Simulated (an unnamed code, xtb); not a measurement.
# Ligand exchange: C2H5Br + SiH3I → CH2BrI + SiH3(CH3)

Species: C2H5Br (bromoethane) `CCBr`, singlet; SiH3I `[SiH3]I`, singlet; CH2BrI (bromoiodomethane) `BrCI`, singlet; SiH3(CH3), singlet. The partners trade CH3 for I: C–CH3 and Si–I bonds give way to C–I and Si–CH3.

Shapes, held fixed at every level: PBE0-D4/def2-TZVP. Programs: unnamed code, xtb 6.7.1. The zero-point and thermal change to 298 K, harmonic and unscaled (PBE0-D4/def2-TZVP), is -6.2 kJ/mol.

| level | kind | ΔH(298 K) (kJ/mol) | less CCSD(T)/def2-TZVPP | core time (sum over the molecules) |
| --- | --- | --- | --- | --- |
| GFN2-xTB | semi-empirical | +184.8 | +84.9 | – |
| HF/def2-SVP | Hartree–Fock | +130.6 | +30.7 | – |
| SPW92/def2-TZVPP | LDA | +101.5 | +1.6 | 7.1 s |
| B3LYP-D4/def2-TZVPP | global hybrid | +98.9 | -1.0 | 20 s |
| BHLYP-D4/def2-TZVPP | global hybrid | +108.8 | +8.9 | 17 s |
| wB97X-V/def2-TZVPP | range-separated hybrid | +105.0 | +5.1 | 41 s |
| B2PLYP/def2-TZVPP | double hybrid | +101.4 | +1.5 | 27 s |
| CCSD/def2-TZVPP | coupled cluster or CI | +103.3 | +3.4 | – |
| CCSD(T)/def2-TZVPP | coupled cluster or CI | +99.9 | 0.0 | 2.2 min |

The highest level, CCSD(T)/def2-TZVPP, gives ΔH(298 K) = +99.9 kJ/mol; the levels span +98.9 to +184.8. GFN2-xTB strays far from the other rows. The column of differences is taken from that level and isn't an error. No measured value is set beside it here. For atoms past krypton def2 sets carry core potentials with scalar relativity. Relativity is left out for Br unless named. Correlated rows may include outer-core shells of Br, I, which these sets cover unevenly. Core time is wall time times threads, on shared x86 and Arm servers, and rough.

Time and hardware: 40 timed runs behind this, on 1 to 4 threads of various AMD EPYC, Arm Neoverse and Intel Xeon processors (where recorded). For example: PBE0-D4/def2-TZVP vibrational analysis in the unnamed code (4 runs, 5 to 8 atoms), 18 to 60 s each on 2 to 4 threads. This isn't a like-for-like benchmark. Some hosts were shared with other jobs. The unnamed code was a development build.
